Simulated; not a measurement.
Nudged elastic band run: C2H6O2Zn

Input file:

```yaml
crystal:
  periodic: [false, false, false]
  atoms:
    - { symbol: C, position_ang: [-1.604877, 0.605259, 1.03439] }
    - { symbol: C, position_ang: [-0.613888, 0.369928, -0.09931] }
    - { symbol: O, position_ang: [0.445735, -0.433866, 0.377557] }
    - { symbol: Zn, position_ang: [1.792612, -0.974794, -0.65698] }
    - { symbol: O, position_ang: [3.112166, -1.71628, -1.592329] }
    - { symbol: H, position_ang: [-2.004534, -0.361384, 1.402354] }
    - { symbol: H, position_ang: [-2.454871, 1.235178, 0.699628] }
    - { symbol: H, position_ang: [-1.1035, 1.110729, 1.884526] }
    - { symbol: H, position_ang: [-1.153679, -0.105956, -0.958562] }
    - { symbol: H, position_ang: [-0.254755, 1.362151, -0.477582] }
    - { symbol: H, position_ang: [3.904991, -1.147965, -1.59299] }
basis:
  gaussian: { orbitals: def2-SVP }
hamiltonian:
  xc: pbe
  dispersion: d4
neb:
  order_check: false
  images: 9
  f_tol: 0.05
  max_iterations: 60
  final_atoms:
    - { symbol: C, position_ang: [-1.32928185, -0.10741246, 0.44031583] }
    - { symbol: C, position_ang: [-0.06999471, 0.64582107, 0.01415859] }
    - { symbol: O, position_ang: [0.54698229, 1.32130637, 1.11093867] }
    - { symbol: Zn, position_ang: [1.31080117, -0.52276494, -0.74765084] }
    - { symbol: O, position_ang: [2.67491922, -1.46805477, -1.42110428] }
    - { symbol: H, position_ang: [-1.11165863, -0.85644418, 1.22914624] }
    - { symbol: H, position_ang: [-1.80634016, -0.63267939, -0.41432744] }
    - { symbol: H, position_ang: [-2.09222424, 0.59258065, 0.85741839] }
    - { symbol: H, position_ang: [-0.10966527, 1.95255404, 1.46828653] }
    - { symbol: H, position_ang: [-0.35304777, 1.37214317, -0.79137428] }
    - { symbol: H, position_ang: [2.40490996, -2.35404955, -1.72510541] }
  initial_path:
    images:
      - { positions_ang: [[-1.604877, 0.605259, 1.03439], [-0.613888, 0.369928, -0.09931], [0.445735, -0.433866, 0.377557], [1.792612, -0.974794, -0.65698], [3.112166, -1.71628, -1.592329], [-2.004534, -0.361384, 1.402354], [-2.454871, 1.235178, 0.699628], [-1.1035, 1.110729, 1.884526], [-1.153679, -0.105956, -0.958562], [-0.254755, 1.362151, -0.477582], [3.904991, -1.147965, -1.59299]] }
      - { positions_ang: [[-1.57151666, 0.61582346, 0.96138604], [-0.53594822, 0.33137843, -0.08018368], [0.40905533, -0.52275041, 0.4463857], [1.82035834, -1.01437555, -0.63070324], [3.05505415, -1.57095586, -1.54742934], [-2.05280125, -0.30417392, 1.26606918], [-2.33592188, 1.29937475, 0.57560977], [-1.12413931, 1.10414335, 1.84565999], [-1.07865278, -0.27785351, -0.76699177], [-0.09551052, 1.28604055, -0.38935493], [3.57542281, -1.00365131, -1.65974574]] }
      - { positions_ang: [[-1.53815631, 0.62638792, 0.88838209], [-0.45800844, 0.29282887, -0.06105736], [0.37237565, -0.61163481, 0.51521441], [1.84810468, -1.05395709, -0.60442647], [2.99794229, -1.42563171, -1.50252968], [-2.10106851, -0.24696383, 1.12978437], [-2.21697276, 1.3635715, 0.45159154], [-1.14477862, 1.09755771, 1.80679398], [-1.00362657, -0.44975103, -0.57542154], [0.06373396, 1.20993011, -0.30112785], [3.24585462, -0.85933763, -1.72650148]] }
      - { positions_ang: [[-1.50479597, 0.63695238, 0.81537813], [-0.38006865, 0.2542793, -0.04193104], [0.33569598, -0.70051922, 0.58404311], [1.87585102, -1.09353864, -0.57814971], [2.94083044, -1.28030757, -1.45763001], [-2.14933576, -0.18975375, 0.99349955], [-2.09802365, 1.42776825, 0.3275733], [-1.16541792, 1.09097206, 1.76792796], [-0.92860035, -0.62164854, -0.38385131], [0.22297844, 1.13381966, -0.21290078], [2.91628643, -0.71502394, -1.79325722]] }
      - { positions_ang: [[-1.47143562, 0.64751684, 0.74237418], [-0.30212887, 0.21572974, -0.02280472], [0.2990163, -0.78940363, 0.65287182], [1.90359736, -1.13312018, -0.55187294], [2.88371859, -1.13498342, -1.41273035], [-2.19760302, -0.13254367, 0.85721474], [-1.97907453, 1.491965, 0.20355507], [-1.18605723, 1.08438642, 1.72906195], [-0.85357414, -0.79354605, -0.19228108], [0.38222292, 1.05770922, -0.1246737], [2.58671825, -0.57071026, -1.86001296]] }
      - { positions_ang: [[-1.43807528, 0.65808131, 0.66937022], [-0.22418909, 0.17718017, -0.00367839], [0.26233663, -0.87828803, 0.72170052], [1.9313437, -1.17270173, -0.52559618], [2.82660674, -0.98965928, -1.36783069], [-2.24587027, -0.07533359, 0.72092992], [-1.86012541, 1.55616175, 0.07953684], [-1.20669654, 1.07780077, 1.69019594], [-0.77854792, -0.96544357, -0.00071085], [0.5414674, 0.98159877, -0.03644663], [2.25715006, -0.42639657, -1.9267687]] }
      - { positions_ang: [[-1.41631659, 0.50498255, 0.62355934], [-0.19335021, 0.27090835, -0.000111], [0.31926576, -0.43836915, 0.79954815], [1.80723519, -1.04271437, -0.57000711], [2.79626923, -1.08533838, -1.37848541], [-2.01902795, -0.23155571, 0.82257319], [-1.84936836, 1.11839352, -0.01923602], [-1.38380208, 0.98075674, 1.52364043], [-0.64477139, -0.38184405, 0.29308862], [0.36256436, 1.05970765, -0.18743216], [2.28670204, -0.81192717, -1.88643604]] }
      - { positions_ang: [[-1.39455791, 0.3518838, 0.57774847], [-0.16251134, 0.36463653, 0.0034564], [0.37619489, 0.00154973, 0.87739578], [1.68312669, -0.91272701, -0.61441804], [2.76593173, -1.18101747, -1.38914013], [-1.79218562, -0.38777782, 0.92421645], [-1.83861131, 0.68062529, -0.11800887], [-1.56090762, 0.88371272, 1.35708492], [-0.51099486, 0.20175547, 0.5868881], [0.18366133, 1.13781653, -0.33841769], [2.31625402, -1.19745776, -1.84610338]] }
      - { positions_ang: [[-1.37279922, 0.19878505, 0.53193759], [-0.13167246, 0.45836471, 0.00702379], [0.43312402, 0.44146861, 0.95524341], [1.55901818, -0.78273966, -0.65882898], [2.73559422, -1.27669657, -1.39979484], [-1.56534329, -0.54399994, 1.02585971], [-1.82785426, 0.24285707, -0.21678173], [-1.73801316, 0.7866687, 1.19052941], [-0.37721833, 0.78535499, 0.88068758], [0.0047583, 1.21592541, -0.48940322], [2.345806, -1.58298836, -1.80577073]] }
      - { positions_ang: [[-1.35104054, 0.04568629, 0.48612671], [-0.10083359, 0.55209289, 0.01059119], [0.49005315, 0.88138749, 1.03309104], [1.43490968, -0.6527523, -0.70323991], [2.70525672, -1.37237567, -1.41044956], [-1.33850096, -0.70022206, 1.12750298], [-1.81709721, -0.19491116, -0.31555459], [-1.9151187, 0.68962467, 1.0239739], [-0.2434418, 1.36895451, 1.17448705], [-0.17414473, 1.29403429, -0.64038875], [2.37535798, -1.96851895, -1.76543807]] }
      - { positions_ang: [[-1.32928185, -0.10741246, 0.44031583], [-0.06999471, 0.64582107, 0.01415859], [0.54698229, 1.32130637, 1.11093867], [1.31080117, -0.52276494, -0.74765084], [2.67491922, -1.46805477, -1.42110428], [-1.11165863, -0.85644418, 1.22914624], [-1.80634016, -0.63267939, -0.41432744], [-2.09222424, 0.59258065, 0.85741839], [-0.10966527, 1.95255404, 1.46828653], [-0.35304777, 1.37214317, -0.79137428], [2.40490996, -2.35404955, -1.72510541]] }
```

Command:

```bash
$ dft run input.yaml --threads 2 --pin off --max-ram 3072MiB --backend cpu --events-out ev --progress --plain --runs-dir out
```

Output, in part (warnings, iteration lines):

```
NEB end point (image 0): max|allowed force component| = 4.543e-3 eV/Å (the criterion of neb.relax_end_points is 1.000e-2)
NEB end point (image 10): max|allowed force component| = 1.380e-2 eV/Å (the criterion of neb.relax_end_points is 1.000e-2)
NEB iter   1: max|band force component| = 6.602e1 eV/Å  barrier→ = 40.8366 eV  barrier← = 40.2605 eV  Δτ_max = 0.2000 Å  (406 SCF iters)
NEB iter   2: max|band force component| = 1.451e1 eV/Å  barrier→ = 13.1902 eV  barrier← = 12.6141 eV  Δτ_max = 0.2000 Å  (334 SCF iters)
NEB iter   3: max|band force component| = 8.494e0 eV/Å  barrier→ = 8.0605 eV  barrier← = 7.4844 eV  Δτ_max = 0.2000 Å  (319 SCF iters)
NEB iter   4: max|band force component| = 4.317e0 eV/Å  barrier→ = 5.4004 eV  barrier← = 4.8243 eV  Δτ_max = 0.2000 Å  (313 SCF iters)
NEB iter   5: max|band force component| = 2.808e0 eV/Å  barrier→ = 4.5281 eV  barrier← = 3.9520 eV  Δτ_max = 0.1989 Å  (300 SCF iters)
NEB iter   6: max|band force component| = 3.253e0 eV/Å  barrier→ = 4.1345 eV  barrier← = 3.5584 eV  Δτ_max = 0.1019 Å  (306 SCF iters)
NEB iter   7: max|band force component| = 3.183e0 eV/Å  barrier→ = 3.6206 eV  barrier← = 3.0445 eV  Δτ_max = 0.1009 Å  (287 SCF iters)
NEB iter   8: max|band force component| = 3.028e0 eV/Å  barrier→ = 3.5342 eV  barrier← = 2.9581 eV  Δτ_max = 0.1979 Å  (285 SCF iters)
NEB iter   9: max|band force component| = 5.703e0 eV/Å  barrier→ = 3.6024 eV  barrier← = 3.0263 eV  Δτ_max = 0.0999 Å  (288 SCF iters)
NEB iter  10: max|band force component| = 2.220e0 eV/Å  barrier→ = 3.5438 eV  barrier← = 2.9677 eV  Δτ_max = 0.2000 Å  (278 SCF iters)
NEB iter  11: max|band force component| = 1.159e0 eV/Å  barrier→ = 3.8001 eV  barrier← = 3.2241 eV  Δτ_max = 0.1985 Å  (306 SCF iters)
NEB iter  12: max|band force component| = 1.722e0 eV/Å  barrier→ = 3.8190 eV  barrier← = 3.2429 eV  Δτ_max = 0.1003 Å  (315 SCF iters)
NEB iter  13: max|band force component| = 2.206e0 eV/Å  barrier→ = 3.4117 eV  barrier← = 2.8356 eV  Δτ_max = 0.1011 Å  (287 SCF iters)
NEB iter  14: max|band force component| = 2.782e0 eV/Å  barrier→ = 3.0611 eV  barrier← = 2.4850 eV  Δτ_max = 0.1012 Å  (287 SCF iters)
NEB iter  15: max|band force component| = 2.069e0 eV/Å  barrier→ = 2.7397 eV  barrier← = 2.1636 eV  Δτ_max = 0.1994 Å  (283 SCF iters)
NEB iter  16: max|band force component| = 1.469e0 eV/Å  barrier→ = 2.3073 eV  barrier← = 1.7312 eV  Δτ_max = 0.2000 Å  (305 SCF iters)
NEB iter  17: max|band force component| = 8.206e-1 eV/Å  barrier→ = 2.1401 eV  barrier← = 1.5640 eV  Δτ_max = 0.1922 Å  (291 SCF iters)
NEB iter  18: max|band force component| = 5.306e-1 eV/Å  barrier→ = 2.0594 eV  barrier← = 1.4833 eV  Δτ_max = 0.1977 Å  (311 SCF iters)
NEB iter  19: max|band force component| = 1.248e0 eV/Å  barrier→ = 2.1473 eV  barrier← = 1.5713 eV  Δτ_max = 0.1009 Å  (312 SCF iters)
NEB iter  20: max|band force component| = 1.504e0 eV/Å  barrier→ = 2.1195 eV  barrier← = 1.5434 eV  Δτ_max = 0.1005 Å  (284 SCF iters)
NEB iter  21: max|band force component| = 1.312e0 eV/Å  barrier→ = 2.1512 eV  barrier← = 1.5751 eV  Δτ_max = 0.2000 Å  (280 SCF iters)
NEB iter  22: max|band force component| = 8.035e-1 eV/Å  barrier→ = 2.4887 eV  barrier← = 1.9126 eV  Δτ_max = 0.1004 Å  (306 SCF iters)
NEB iter  23: max|band force component| = 8.897e-1 eV/Å  barrier→ = 2.4318 eV  barrier← = 1.8557 eV  Δτ_max = 0.1017 Å  (286 SCF iters)
NEB iter  24: max|band force component| = 1.783e0 eV/Å  barrier→ = 2.6413 eV  barrier← = 2.0652 eV  Δτ_max = 0.0509 Å  (288 SCF iters)
NEB iter  25: max|band force component| = 1.314e0 eV/Å  barrier→ = 2.6009 eV  barrier← = 2.0248 eV  Δτ_max = 0.0501 Å  (285 SCF iters)
NEB iter  26: max|band force component| = 1.104e0 eV/Å  barrier→ = 2.6395 eV  barrier← = 2.0634 eV  Δτ_max = 0.1001 Å  (285 SCF iters)
NEB iter  27: max|band force component| = 1.274e0 eV/Å  barrier→ = 2.7308 eV  barrier← = 2.1547 eV  Δτ_max = 0.2000 Å  (278 SCF iters)
NEB iter  28: max|band force component| = 4.345e0 eV/Å  barrier→ = 2.5090 eV  barrier← = 1.9329 eV  Δτ_max = 0.1005 Å  (310 SCF iters)
NEB iter  29: max|band force component| = 1.532e0 eV/Å  barrier→ = 2.2764 eV  barrier← = 1.7003 eV  Δτ_max = 0.2000 Å  (284 SCF iters)
NEB iter  30: max|band force component| = 1.500e0 eV/Å  barrier→ = 2.0115 eV  barrier← = 1.4354 eV  Δτ_max = 0.2000 Å  (314 SCF iters)
NEB iter  31: max|band force component| = 1.199e0 eV/Å  barrier→ = 1.9706 eV  barrier← = 1.3945 eV  Δτ_max = 0.1997 Å  (298 SCF iters)
NEB iter  32: max|band force component| = 1.856e0 eV/Å  barrier→ = 2.3202 eV  barrier← = 1.7441 eV  Δτ_max = 0.1021 Å  (314 SCF iters)
NEB iter  33: max|band force component| = 9.380e-1 eV/Å  barrier→ = 2.4063 eV  barrier← = 1.8302 eV  Δτ_max = 0.2000 Å  (285 SCF iters)
NEB iter  34: max|band force component| = 1.218e0 eV/Å  barrier→ = 2.2434 eV  barrier← = 1.6673 eV  Δτ_max = 0.1024 Å  (320 SCF iters)
NEB iter  35: max|band force component| = 1.512e0 eV/Å  barrier→ = 2.0819 eV  barrier← = 1.5058 eV  Δτ_max = 0.0506 Å  (283 SCF iters)
NEB iter  36: max|band force component| = 1.102e0 eV/Å  barrier→ = 2.1317 eV  barrier← = 1.5556 eV  Δτ_max = 0.0507 Å  (281 SCF iters)
NEB iter  37: max|band force component| = 1.329e0 eV/Å  barrier→ = 2.2633 eV  barrier← = 1.6872 eV  Δτ_max = 0.1031 Å  (277 SCF iters)
NEB iter  38: max|band force component| = 1.340e0 eV/Å  barrier→ = 2.6309 eV  barrier← = 2.0548 eV  Δτ_max = 0.0502 Å  (287 SCF iters)
NEB iter  39: max|band force component| = 1.325e0 eV/Å  barrier→ = 2.7904 eV  barrier← = 2.2143 eV  Δτ_max = 0.1002 Å  (281 SCF iters)
NEB iter  40: max|band force component| = 1.542e0 eV/Å  barrier→ = 3.0248 eV  barrier← = 2.4487 eV  Δτ_max = 0.2000 Å  (278 SCF iters)
NEB iter  41: max|band force component| = 1.619e0 eV/Å  barrier→ = 3.5347 eV  barrier← = 2.9586 eV  Δτ_max = 0.2000 Å  (336 SCF iters)
NEB iter  42: max|band force component| = 1.636e0 eV/Å  barrier→ = 3.9073 eV  barrier← = 3.3312 eV  Δτ_max = 0.2000 Å  (329 SCF iters)
NEB iter  43: max|band force component| = 1.305e0 eV/Å  barrier→ = 4.4248 eV  barrier← = 3.8487 eV  Δτ_max = 0.2000 Å  (331 SCF iters)
NEB iter  44: max|band force component| = 1.521e0 eV/Å  barrier→ = 4.7044 eV  barrier← = 4.1283 eV  Δτ_max = 0.2000 Å  (320 SCF iters)
NEB iter  45: max|band force component| = 1.860e0 eV/Å  barrier→ = 4.7644 eV  barrier← = 4.1884 eV  Δτ_max = 0.2000 Å  (312 SCF iters)
NEB iter  46: max|band force component| = 2.076e0 eV/Å  barrier→ = 4.2529 eV  barrier← = 3.6768 eV  Δτ_max = 0.1003 Å  (307 SCF iters)
NEB iter  47: max|band force component| = 1.891e0 eV/Å  barrier→ = 3.8380 eV  barrier← = 3.2619 eV  Δτ_max = 0.1006 Å  (287 SCF iters)
NEB iter  48: max|band force component| = 1.540e0 eV/Å  barrier→ = 3.5601 eV  barrier← = 2.9840 eV  Δτ_max = 0.1005 Å  (289 SCF iters)
NEB iter  49: max|band force component| = 1.393e0 eV/Å  barrier→ = 3.2637 eV  barrier← = 2.6876 eV  Δτ_max = 0.1990 Å  (290 SCF iters)
NEB iter  50: max|band force component| = 1.482e0 eV/Å  barrier→ = 2.9667 eV  barrier← = 2.3906 eV  Δτ_max = 0.1001 Å  (314 SCF iters)
NEB iter  51: max|band force component| = 9.593e-1 eV/Å  barrier→ = 2.9590 eV  barrier← = 2.3829 eV  Δτ_max = 0.1987 Å  (284 SCF iters)
NEB iter  52: max|band force component| = 7.304e-1 eV/Å  barrier→ = 3.1990 eV  barrier← = 2.6229 eV  Δτ_max = 0.1990 Å  (295 SCF iters)
NEB iter  53: max|band force component| = 1.576e0 eV/Å  barrier→ = 3.3663 eV  barrier← = 2.7902 eV  Δτ_max = 0.1006 Å  (318 SCF iters)
NEB iter  54: max|band force component| = 9.955e-1 eV/Å  barrier→ = 3.2676 eV  barrier← = 2.6915 eV  Δτ_max = 0.1021 Å  (296 SCF iters)
NEB iter  55: max|band force component| = 1.566e0 eV/Å  barrier→ = 3.1143 eV  barrier← = 2.5382 eV  Δτ_max = 0.0502 Å  (293 SCF iters)
NEB iter  56: max|band force component| = 1.071e0 eV/Å  barrier→ = 3.0489 eV  barrier← = 2.4728 eV  Δτ_max = 0.1004 Å  (286 SCF iters)
NEB iter  57: max|band force component| = 1.283e0 eV/Å  barrier→ = 2.9310 eV  barrier← = 2.3549 eV  Δτ_max = 0.2000 Å  (291 SCF iters)
NEB iter  58: max|band force component| = 1.523e0 eV/Å  barrier→ = 2.8734 eV  barrier← = 2.2973 eV  Δτ_max = 0.2000 Å  (317 SCF iters)
NEB iter  59: max|band force component| = 1.449e0 eV/Å  barrier→ = 2.7879 eV  barrier← = 2.2118 eV  Δτ_max = 0.2000 Å  (316 SCF iters)
NEB iter  60: max|band force component| = 1.265e0 eV/Å  barrier→ = 2.7345 eV  barrier← = 2.1584 eV  Δτ_max = 0.2000 Å  (320 SCF iters)
Error: NEB band did not converge after 60 iterations: max|band force component| = 1.26e0 eV/Å (threshold 5.0e-2); raise `neb.max_iterations` in a new run, which can start from the last band evaluated (`neb.initial_path`, with `crystal.atoms` and `neb.final_atoms` set to its first and last images), …
```

The run ended unconverged. The band didn't meet its force threshold, so its energies are provisional: the largest band force was still 1.26 eV/Å, and over the last iterations the top moved between 2.73 and 2.87 eV. Neighbouring images lie up to 2.4 Å apart, so the band is torn or far too coarse. The orbitals stay closed-shell, which can raise the energy where a bond breaks towards radicals; this wasn't checked here.

Final band (atoms are numbered from 1 in the order of the input):

```csv
image,path coordinate (Å),energy (eV),C2–H9 (Å),O3–Zn4 (Å),C2–Zn4 (Å)
0,0.00,0.00,1.12,1.78,2.81
1,2.42,0.09,1.12,1.79,2.88
2,4.80,0.70,1.15,1.82,2.38
3,7.18,0.67,3.32,2.28,2.86
4,9.56,0.33,4.16,2.23,2.95
5,11.95,0.57,4.31,2.30,2.92
6,14.31,1.28,3.17,2.89,3.36
7,16.54,2.73,1.92,2.93,3.10
8,18.74,1.71,1.85,2.87,2.05
9,20.95,0.80,1.95,2.88,1.97
10,23.15,0.58,1.96,2.73,1.96
```

The run took 16 min on 2 threads of Intel(R) Xeon(R) Platinum 8488C (Sapphire Rapids), with other jobs on the host, peak memory 0.18 GiB.
